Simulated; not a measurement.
Bh III, 105 electrons, occupied as [Rn] 5f14 6d4 7d1 (not the ground configuration). Calculated with a radial shooting solver on a logarithmic mesh with Libxc functionals: Dirac Kohn-Sham, BLYP, spin-unpolarised, spherical densities, finite nucleus; open shells are shared between the two j in proportion to 2j + 1; Fermi nuclear charge, rms radius 5.97 fm (estimated from 0.836 A^(1/3) + 0.57 fm).

Normalised radial functions P(r) = r R(r) (large component), r in bohr:

```
   r/bohr * 6p3/2, o 7d5/2 (the largest magnitude, 0.987, reaches the edge; | marks zero, & curves that meet)
0.0004705                             &
0.0006583                             &
0.0009139                             &
 0.001279                             &
 0.001775                             &
 0.002484                             &
 0.003449                             o*
 0.004826                             o*
 0.006699                             o *
 0.009374                             o *
  0.01301                             o   *
  0.01821                             o    *
  0.02528                             |o    *
  0.03537                             |o  *
  0.04911                             |*o
  0.06872                        *    | o
  0.09539                      *      | o
   0.1335                           * o
   0.1853                           o |       *
   0.2593                           o |       *
     0.36                       *     |o
   0.5037              *              |   o
   0.7048                             |*o
   0.9785                         o   |                     *
    1.369                      o      |                          *
    1.901                        o    |                *
     2.66                             |  o  *
    3.692                             |*         o
    5.167                             *             o
    7.172                             *        o
    10.04                             *  o
    13.93                             &
```

6p3/2: eigenvalue -60.259 eV, 4 radial nodes at r = 0.0515, 0.143, 0.321, 0.698 bohr, <r> = 1.39 bohr, 90 % of the charge inside 1.99 bohr. 7d5/2: eigenvalue -8.238 eV, 4 radial nodes at r = 0.129, 0.330, 0.787, 2.39 bohr, <r> = 5.23 bohr, 90 % of the charge inside 7.47 bohr.

Run time: the run behind this took 0.2 s on one thread (processor not recorded).
